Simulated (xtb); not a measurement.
C$_{4}$H$_{5}$ (SMILES [CH-]=C1CC1), charge -1, singlet, geometry from GFN2-xTB.

Here is a job for xtb.
```
$ xtb mol.xyz --gfn 1 --chrg -1 --etemp 1000 --json

# file mol.xyz
9

C     -0.00477750    -0.00846867     0.42733059
C     -0.00174017    -0.76951404    -0.83385328
C      0.02025666     0.75423460    -0.88448337
C     -0.02048610    -0.11308971     1.73328716
H     -0.90781767    -1.26894023    -1.19210447
H      0.89751813    -1.29434815    -1.17242457
H      0.93628317     1.22602460    -1.25140807
H     -0.87391678     1.25150097    -1.27114099
H     -0.01158415     0.90678977     2.23339151
```

Q: What HOMO-LUMO gap does GFN1-xTB (xtb 6.7.1) give?

A: 3.95 eV

Q: What partial charges in atom order does GFN1-xTB give?

A: C1 0.02, C2 -0.10, C3 -0.13, C4 -0.60, H5 -0.03, H6 -0.03, H7 -0.03, H8 -0.03, H9 -0.05

Q: Predict the total energy (a free energy at this electronic temperature) from GFN1-xTB.

A: -11.2139 Eh
